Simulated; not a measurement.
Reaction (substitution at a C–Al bond): `CO[CH2][AlH][CH3]` + CH₃NH₂ → `CNCOC` + `[CH3][AlH2]`

Isolated molecules relaxed with PBE0-D4/def2-TZVP; ΔE leaves out vibrations. CCSD(T)/CBS adds triple-zeta CCSD(T) − MP2 to the extrapolated MP2 energy (def2 sets, frozen cores). This one scheme is used for every species. Functionals use def2-TZVPP. Each species was taken in one conformer, which may not be the lowest.

`CO[CH2][AlH][CH3]`:

Z-matrix (Å, degrees):
```
C
O 1 1.393
H 1 1.100 2 111.7
H 1 1.091 2 108.1 3 -119.8
H 1 1.104 2 111.8 3 120.9
C 2 1.421 1 111.8 3 -62.2
Al 6 1.988 2 114.3 1 -73.6
H 6 1.103 2 110.4 1 55.1
H 6 1.099 2 106.1 1 168.0
C 7 1.951 6 121.3 2 -6.3
H 7 1.595 6 117.7 2 176.7
H 10 1.093 7 112.2 6 -10.6
H 10 1.096 7 110.6 6 109.6
H 10 1.094 7 111.5 6 -132.3
```

CH₃NH₂:

Cartesian coordinates in Å:
```
C -0.072 -0.439 -0.353
N 0.398 0.714 0.395
H -1.064 -0.816 -0.064
H 0.641 -1.259 -0.241
H -0.108 -0.191 -1.416
H 0.449 0.502 1.383
H -0.244 1.490 0.296
```

`CNCOC`:

Cartesian coordinates in Å:
```
C 1.623 -0.125 0.869
N 1.048 0.477 -0.315
C 0.133 -0.343 -1.033
O -0.973 -0.851 -0.306
C -1.883 0.139 0.083
H 0.889 -0.398 1.638
H 2.154 -1.037 0.583
H 2.352 0.558 1.308
H 0.668 1.394 -0.124
H -0.233 0.227 -1.898
H 0.656 -1.235 -1.386
H -2.740 -0.362 0.537
H -2.234 0.725 -0.778
H -1.459 0.831 0.823
```

`[CH3][AlH2]`:

Cartesian coordinates in Å:
```
C -0.159 -0.748 -0.465
Al 0.217 0.871 0.556
H -0.111 -1.652 0.147
H -1.177 -0.697 -0.872
H 0.513 -0.870 -1.319
H -0.106 0.941 2.111
H 0.823 2.155 -0.158
```

```json
{"species": "`CO[CH2][AlH][CH3]`", "PBE-QIDH energy (Eh)": "-436.97966"}
{"species": "CH₃NH₂", "PBE-QIDH energy (Eh)": "-95.76763"}
{"species": "`CNCOC`", "PBE-QIDH energy (Eh)": "-249.46185"}
{"species": "`[CH3][AlH2]`", "PBE-QIDH energy (Eh)": "-283.28310"}
```

Question: Work out ΔE.

Answer: ΔE = (-249.46185) + (-283.28310) − (-436.97966) − (-95.76763) = 0.00234 Eh = +1.5 kcal/mol. CCSD(T)/CBS gives +2.4 kcal/mol.

Largest T1 diagnostic among the species: 0.011.

In def2-TZVPP, CCSD(T) changes the Hartree–Fock value by +2.3 kcal/mol (the triples alone add +0.1 kcal/mol) and MP2 changes it by +2.5 kcal/mol. From PBE to PBE0 (25 % exact exchange), in def2-TZVPP and without D4, ΔE moves by −0.8 kcal/mol.

Wall-clock times of runs on species here (7 to 14 atoms): PBE0-D4/def2-TZVPP single point (4 runs), 1.1 to 3.7 s each; PBE0-D4/def2-TZVP relaxation (4 runs), 4.3 to 42 s each; PBE0-D4/def2-TZVP vibrational analysis (4 runs), 25 s to 3.9 min each; CCSD(T)/def2-TZVPP single point (4 runs), 6 s to 4.5 min each. They ran on 2 to 4 threads of Arm Neoverse V1 or Arm Neoverse V2 (where recorded). Some hosts were shared, so the times are rough. The program was a development build.
